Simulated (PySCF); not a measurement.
Input for PySCF:
```python
from pyscf import gto, scf, dft

mol = gto.M(
    atom='''
C     0.00251601   -0.00427449    0.21384286
C    -0.01028846   -0.01351722    1.40987627
C     0.00901665    0.01179166   -1.23156806
H    -0.03481017   -0.01436157    2.45813969
H    -0.01568984    1.04063331   -1.59024389
H     0.90833899   -0.47377787   -1.60942938
H    -0.86530420   -0.51649354   -1.61137288
''',
    basis='6-31g**',
    verbose=3,
)

mf = dft.RKS(mol)
mf.xc = 'wb97x'
mf.grids.atom_grid = (99, 590)
mf.grids.prune = None
mf.kernel()
```

**Question.** What does this run give for the HOMO energy, nuclear repulsion energy, HOMO-LUMO gap, dipole moment, total energy, number of basis functions?

**Answer.** 
* **HOMO energy**: -9.83 eV
* **nuclear repulsion energy**: 59.1922 Eh
* **HOMO-LUMO gap**: 14.16 eV
* **dipole moment**: 0.71 D
* **total energy**: -116.6173 Eh
* **number of basis functions**: 62
